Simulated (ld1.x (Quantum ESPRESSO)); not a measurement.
Pseudopotential generation for Ge (Z = 32): PAW, BP86, scalar-relativistic.

Input for ld1.x (Quantum ESPRESSO) 7.5:

```
&input
   title='Ge', zed=32., rel=1, dft='BP', iswitch=3,
   config='[Ar] 3d10 4s2 4p0',
   nld=2, rlderiv=2.00, eminld=-4.0, emaxld=5.0, deld=0.02
 /
 &inputp
   pseudotype=3, lpaw=.true., tm=.true., lloc=-1, rcloc=1.50,
   nlcc=.true., new_core_ps=.true.,
   which_augfun='BESSEL', rmatch_augfun=1.90,
   file_pseudopw='Ge.UPF', file_wfcaegen='ae.wfc', file_wfcncgen='nc.wfc', file_beta='beta', file_chi='chi', file_wfcusgen='us.wfc'
 /
4
4S  1  0   2.00   0.00  1.70  1.85  0.0
4S  1  0   0.00  -1.00  1.70  1.85  0.0
4P  2  1   0.00   0.00  1.65  1.85  0.0
4P  2  1   0.00   2.40  1.65  1.85  0.0
 &test
   configts(1)='4s2 4p0'
 /
```

Command:

```bash
ld1.x < Ge.in > Ge.out
```

Output (shortened: banner, matrices, multipoles, cross overlaps and the repeated all-electron block are left out):

```
Program LD1 v.7.5
     --------------------------- All-electron run ----------------------------

     Ge
     scalar relativistic calculation

     atomic number is 32.00
     dft =BP   lsd =0 sic =0 latt =0  beta=0.20 tr2=1.0E-14
     Exchange-correlation= BP
                           (   1   1   1   1   0   0   0)
     mesh =1207 r(mesh) = 100.41023 a.u. xmin = -7.00 dx = 0.01250
     1 Ry =  13.60569312 eV, c = 137.03599908

     n l     nl                  e(Ry)          e(Ha)          e(eV)
     1 0     1S 1( 2.00)      -807.3577      -403.6788    -10984.6609
     2 0     2S 1( 2.00)      -102.3336       -51.1668     -1392.3194
     2 1     2P 1( 6.00)       -89.6111       -44.8056     -1219.2216
     3 0     3S 1( 2.00)       -13.8586        -6.9293      -188.5561
     3 1     3P 1( 6.00)        -9.9735        -4.9867      -135.6959
     3 2     3D 1(10.00)        -3.6269        -1.8135       -49.3469
     4 0     4S 1( 2.00)        -2.1659        -1.0830       -29.4692
     4 1     4P 1( 0.00)        -1.4671        -0.7336       -19.9613

     final scf error:  3.0E-15 reached in  36 iterations

     Etot =   -4197.157864 Ry,   -2098.578932 Ha,  -57105.241891 eV

     Ekin =    4273.269313 Ry,    2136.634657 Ha,   58140.790905 eV
     Encl =  -10070.693214 Ry,   -5035.346607 Ha, -137018.761406 eV
     Eh   =    1759.489773 Ry,     879.744887 Ha,   23939.077907 eV
     Exc  =    -159.223737 Ry,     -79.611868 Ha,   -2166.349297 eV

     normalization and overlap integrals

     s(1S/1S) =  1.000000  <r> =   0.0470  <r2> =    0.0030  r(max) =   0.0309
     s(2S/2S) =  1.000000  <r> =   0.2100  <r2> =    0.0520  r(max) =   0.1754
     s(2P/2P) =  1.000000  <r> =   0.1837  <r2> =    0.0413  r(max) =   0.1418
     s(3S/3S) =  1.000000  <r> =   0.6241  <r2> =    0.4494  r(max) =   0.5402
     s(3P/3P) =  1.000000  <r> =   0.6469  <r2> =    0.4926  r(max) =   0.5402
     s(3D/3D) =  1.000000  <r> =   0.7318  <r2> =    0.6838  r(max) =   0.5012
     s(4S/4S) =  1.000000  <r> =   1.9353  <r2> =    4.2565  r(max) =   1.6641
     s(4P/4P) =  1.000000  <r> =   2.3102  <r2> =    6.1057  r(max) =   1.9577

     ------------------------ End of All-electron run ------------------------

     --------------------- Generating PAW atomic setup --------------------

      Generating local potential from pseudized AE potential:
      Matching radius rcloc =   1.5000

      Local pseudo, rcloc= 1.506 Estimated cut-off energy=    10.24 Ry

      Computing core charge for nlcc:

       r > 1.41 : true rho core
      Core charge pseudized with two Bessel functions
      Integrated core pseudo-charge :   8.25
      Wfc-us  4S rcutus= 1.839  Estimated cut-off energy=    13.61 Ry
      Wfc-us  4S rcutus= 1.839  Estimated cut-off energy=    15.86 Ry
      Wfc-us  4P rcutus= 1.839  Estimated cut-off energy=    21.80 Ry
      Wfc-us  4P rcutus= 1.839  Estimated cut-off energy=    31.33 Ry

     Required augmentation: BESSEL   radius:    1.900000
     Suggested rho cutoff for augmentation:  14.95 Ry

     Estimated PAW energy = -163.380585 Ryd

     ------------------- End of pseudopotential generation -------------------

     Computing logarithmic derivative in   1.99478
     Computing logarithmic derivative in   1.99478
     Computing the partial wave expansion
     R is outside the sphere for l=    0 j= 0.00
     R is outside the sphere for l=    0 j= 0.00
     R is outside the sphere for l=    1 j= 0.00
     R is outside the sphere for l=    1 j= 0.00

     ---------------------- Testing the pseudopotential ----------------------

     Ge
     scalar relativistic calculation

     atomic number is 32.00   valence charge is  4.00
     dft = SLA  PZ   B88  P86   lsd =0 sic =0 latt =0  beta=0.20 tr2=1.0E-14
     mesh =1207 r(mesh) = 100.41023 xmin = -7.00 dx = 0.01250

     n l     nl             e AE (Ry)        e PS (Ry)    De AE-PS (Ry)
     1 0     4S   1( 2.00)       -2.16594       -2.16595        0.00001
     2 1     4P   1( 0.00)       -1.46713       -1.46713        0.00000

     eps = 2.3E-15  iter =  3

     Etot =   -4197.157864 Ry,   -2098.578932 Ha,  -57105.241891 eV
     Etotps =  -163.380595 Ry,     -81.690297 Ha,   -2222.906236 eV

     Ekin =      12.036601 Ry,       6.018300 Ha,     163.766297 eV
     Encl =     -18.055663 Ry,      -9.027832 Ha,    -245.659813 eV
     Ehrt =       1.862201 Ry,       0.931101 Ha,      25.336539 eV
     Ecxc =    -159.223734 Ry,     -79.611867 Ha,   -2166.349258 eV
     (Ecc =     -13.518608 Ry,      -6.759304 Ha,    -183.930032 eV)

     ---------------------- End of pseudopotential test ----------------------
```

Generation and configuration tests took about 1.8 s on one core of a shared server CPU.

Transferability test of the new file with ld1.x, input:

```
&input
   title='Ge', zed=32., rel=1, dft='BP', iswitch=2,
   config='[Ar] 3d10 4s2 4p0'
 /
 &test
   file_pseudo='Ge.UPF', nconf=8,
   configts(1)='4s2 4p0',
   configts(2)='4s2 4p2',
   configts(3)='4s2 4p1',
   configts(4)='4s1 4p0',
   configts(5)='4s2 4p2.3',
   configts(6)='4s0 4p4',
   configts(7)='4s2 4p1.5',
   configts(8)='4s1 4p2'
 /
```

```bash
ld1.x < Ge.test.in > Ge.test.out
```

Pseudopotential blocks of its output, shortened (energy terms left out):

```
     ---------------------- Testing the pseudopotential ----------------------

     n l     nl             e AE (Ry)        e PS (Ry)    De AE-PS (Ry)
     1 0     4S   1( 2.00)       -2.16594       -2.16595        0.00001
     2 1     4P   1( 0.00)       -1.46713       -1.46713        0.00000

     eps = 1.9E-15  iter =  3

     Etot =   -4197.157864 Ry,   -2098.578932 Ha,  -57105.241889 eV
     Etotps =  -163.380595 Ry,     -81.690297 Ha,   -2222.906236 eV

     ---------------------- End of pseudopotential test ----------------------

          ---------------------- Testing the pseudopotential ----------------------

     n l     nl             e AE (Ry)        e PS (Ry)    De AE-PS (Ry)
     1 0     4S   1( 2.00)       -0.87342       -0.86910       -0.00432
     2 1     4P   1( 2.00)       -0.29607       -0.29488       -0.00119

     eps = 8.5E-15  iter = 19

     Etot =   -4198.862446 Ry,   -2099.431223 Ha,  -57128.433904 eV
     Etotps =  -165.081904 Ry,     -82.540952 Ha,   -2246.053728 eV
     dEtot_ae =      -1.704582 Ry
     dEtot_ps =      -1.701309 Ry,   Delta E=      -0.003272 Ry

     ---------------------- End of pseudopotential test ----------------------

          ---------------------- Testing the pseudopotential ----------------------

     n l     nl             e AE (Ry)        e PS (Ry)    De AE-PS (Ry)
     1 0     4S   1( 2.00)       -1.47320       -1.46869       -0.00451
     2 1     4P   1( 1.00)       -0.83792       -0.83560       -0.00232

     eps = 1.2E-15  iter =  8

     Etot =   -4198.304638 Ry,   -2099.152319 Ha,  -57120.844541 eV
     Etotps =  -164.525925 Ry,     -82.262963 Ha,   -2238.489246 eV
     dEtot_ae =      -1.146774 Ry
     dEtot_ps =      -1.145330 Ry,   Delta E=      -0.001444 Ry

     ---------------------- End of pseudopotential test ----------------------

          ---------------------- Testing the pseudopotential ----------------------

     n l     nl             e AE (Ry)        e PS (Ry)    De AE-PS (Ry)
     1 0     4S   1( 1.00)       -2.98450       -3.00414        0.01965  !
     2 1     4P   1( 0.00)       -2.21433       -2.22910        0.01477  !

     eps = 2.9E-15  iter =  7

     Etot =   -4194.585658 Ry,   -2097.292829 Ha,  -57070.245240 eV
     Etotps =  -160.799551 Ry,     -80.399776 Ha,   -2187.789347 eV
     dEtot_ae =       2.572206 Ry
     dEtot_ps =       2.581044 Ry,   Delta E=      -0.008837 Ry

     ---------------------- End of pseudopotential test ----------------------

          ---------------------- Testing the pseudopotential ----------------------

     n l     nl             e AE (Ry)        e PS (Ry)    De AE-PS (Ry)
     1 0     4S   1( 2.00)       -0.72035       -0.71651       -0.00384
     2 1     4P   1( 2.30)       -0.15840       -0.15774       -0.00066

     eps = 2.1E-15  iter = 18

     Etot =   -4198.930251 Ry,   -2099.465125 Ha,  -57129.356439 eV
     Etotps =  -165.149440 Ry,     -82.574720 Ha,   -2246.972600 eV
     dEtot_ae =      -1.772387 Ry
     dEtot_ps =      -1.768845 Ry,   Delta E=      -0.003542 Ry

     ---------------------- End of pseudopotential test ----------------------
```

The test run then stopped with an error in new_paw_hamiltonian: “negative rho”.
